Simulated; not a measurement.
A set of 12 reactions (group exchange), with CCSD(T)/CBS values in kJ/mol:

```
                                                                                    reaction      ΔE
`[SiH3][GeH2][GeH2][GeH3]` + `C[SiH2][GaH2]` → `C[SiH]([GaH2])[GeH2][GeH3]` + `[SiH3][GeH3]`     8.9
                                               `C#CBN=C` + `[GaH3]` → `C#[C][GaH2]` + `BN=C`    -6.4
                  `[CH3][Ga]([CH3])[F]` + `CBC(O)(F)F` → `C[BH][Ga]([CH3])[F]` + `CC(O)(F)F`     7.0
                                                               `FBSCF` + CH₄ → `CBSCF` + H–F   120.2
                                   `B[Se][CH2][AlH][SH]` + CH₄ → `B[Se]C` + `[CH3][AlH][SH]`    22.9
                            `[CH3][Zn][F]` + `BC(Cl)C(=C)F` → `B[CH](Cl)[Zn][F]` + `C=C(C)F`   -23.2
                               `N[SiH]1C[SiH2][SiH2]1` + BH₃ → `B[SiH]1C[SiH2][SiH2]1` + NH₃    29.1
                                         `C[SiH2]SCF` + `COB(N)F` → `C[SiH2]OB(N)F` + `CSCF`   -93.2
                                                     `C#CBN=C` + SiH₄ → `C=NB[SiH3]` + `C#C`    48.8
                                                           `CSB(C)N` + CH₄ → `CSB(C)C` + NH₃   103.5
`[SiH3]N[SiH2][SiH2]Cl` + `C[CH2][GeH2][Cl]` → `C[CH2][GeH]([SiH3])[Cl]` + `N[SiH2][SiH2]Cl`    35.1
                         `[CH3][In]([CH3])[OH]` + `O=CCCl` → `[CH3][In]([OH])[Cl]` + `CCC=O`  -167.7
```

Calculated with an electronic-structure code (gas phase, PBE0-D4/def2-TZVP geometries, no zero-point term in ΔE). CCSD(T)/CBS is the MP2 limit (def2-TZVPP, def2-QZVPP) plus CCSD(T) − MP2 in def2-TZVPP, frozen cores. This one scheme is used for every species. Functionals use def2-TZVPP. B3LYP here is the variant with VWN-RPA as its local correlation; programs differ in this. def2 core potentials past Kr. For Ga, Ge, In, Se outer-core shells are correlated without core-valence functions, which leaves a few kJ/mol of doubt a bond. Scalar relativity is left out up to krypton. One conformer a species, not always the lowest. Close contacts that the SMILES don't draw, and that count in the energies: Cl···B 2.12 Å in `BC(Cl)C(=C)F`.

**Question.** Give the mean, mean absolute and largest difference (level minus CCSD(T)/CBS, kJ/mol) for: PBE-D4, PBE0-D4, B3LYP-D4, ωB97X-V, ωB97M-V, PBE, B3LYP, HF/def2-TZVPP, MP2/def2-TZVPP, SCS-MP2/def2-TZVPP, CCSD(T)/def2-TZVPP, HF/def2-QZVPP, HF/CBS(def2), MP2/CBS(def2). (Best estimate.)

**Answer.** Computed: 
```
             level  mean  mean absolute  largest
            PBE-D4  -2.2            9.3    -41.6
           PBE0-D4  -1.6            5.5    -23.3
          B3LYP-D4   2.7            4.0     11.7
           ωB97X-V   2.0            3.7      9.0
           ωB97M-V   2.1            3.3      8.2
               PBE  -2.8            9.5    -39.2
             B3LYP   1.9            6.1    -18.6
     HF/def2-TZVPP   6.3           19.9     82.1
    MP2/def2-TZVPP   2.3            3.0      8.0
SCS-MP2/def2-TZVPP   3.6            4.8     14.4
CCSD(T)/def2-TZVPP   1.1            1.5      4.6
     HF/def2-QZVPP   6.3           20.4     83.0
      HF/CBS(def2)   6.3           20.5     83.1
     MP2/CBS(def2)   1.2            2.8      6.5
```

The largest T1 diagnostic in the set is 0.017, for `C=NB[SiH3]` (customary mark 0.02).

CCSD(T)/CBS is a level of theory with its own doubt, and the functionals carry their triple-zeta basis error, so these figures describe this set and don't rank the functionals.

Wall times of runs on species here (2 to 16 atoms): PBE-D4/def2-TZVPP single point (44 runs), 0.2 to 8 s each on 2 to 4 threads, plus one NVIDIA H100 GPU for 3 of the runs; B3LYP-D4/def2-TZVPP single point (44 runs), 0.25 to 17 s each on 2 to 4 threads, plus one NVIDIA H100 GPU for 3 of the runs; wB97X-V/def2-TZVPP single point (44 runs), 0.4 to 22 s each on 2 to 4 threads, plus one NVIDIA H100 GPU for 3 of the runs; CCSD(T)/def2-QZVPP single point (10 runs), 0.75 to 29 s each on 2 threads, plus one NVIDIA H100 GPU for 3 of the runs; PBE0-D4/def2-TZVP relaxation (44 runs), 0.76 s to 2.8 min each on 2 to 4 threads, plus one NVIDIA H100 GPU for 5 of the runs; PBE0-D4/def2-TZVP vibrational analysis (31 runs), 1.2 s to 5.2 min each on 2 to 4 threads, plus one NVIDIA H100 GPU for 2 of the runs. They ran on various AMD EPYC, Arm Neoverse and Intel Xeon processors (where recorded). Some hosts and some GPUs were shared with other jobs. The program was a development build.
